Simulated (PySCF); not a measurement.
Ligand exchange on a metal centre used in film growth or etching (W Cl-CH3). Isolated molecules, 0 K electronic values unless said otherwise. One relaxed conformer stands for each flexible species; it need not be the lowest.

All values below come from TPSSh-D3(BJ)/def2-TZVP // PBE-D3(BJ)/def2-SVP run with PySCF 2.14.0. 

```tsv
species	mean distance from the central atom to its bonded neighbours (Å)	charge on the central atom (Mulliken) (e)	HOMO (eV)	coordination number
0 of 6 Cl replaced by CH3 ([W(Cl)6])	2.320	1.09	-8.52	6
1 of 6 Cl replaced by CH3 ([W(Cl)5(CH3)])	2.301	___	-7.71	6
5 of 6 Cl replaced by CH3 ([W(Cl)(CH3)5])	2.197	0.87	-6.88	6
6 of 6 Cl replaced by CH3	___	___	-6.40	___
```

What belongs in the gaps?


- 1 of 6 Cl replaced by CH3 ([W(Cl)5(CH3)]), charge on the central atom (Mulliken) (e): 1.04
- 6 of 6 Cl replaced by CH3, mean distance from the central atom to its bonded neighbours (Å): 2.169
- 6 of 6 Cl replaced by CH3, charge on the central atom (Mulliken) (e): 0.83
- 6 of 6 Cl replaced by CH3, coordination number: 6
